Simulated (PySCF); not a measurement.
One ligand changed at a time: L-Cu-X. All species are isolated molecules in the gas phase. One relaxed conformer stands for each flexible species; it need not be the lowest. Multiplicities are imposed; where one is given, others were not computed.

The numbers are results of PBE-D3(BJ)/def2-TZVP // TPSS-D3(BJ)/def2-SVP in PySCF, not measurements. 

A: L = NH3, X = CH3 ([Cu(NH3)(CH3)])
B: L = CO, X = CH3 ([Cu(CO)(CH3)])
C: L = H2O, X = H
D: L = CNH, X = OH ([Cu(CNH)(OH)])
E: L = NH3, X = H ([Cu(NH3)(H)])
F: L = C2H4, X = H ([Cu(C2H4)(H)])

Q: Pick the species with the lowest LUMO.

A: B (-3.18 eV); next is F (-2.74 eV).
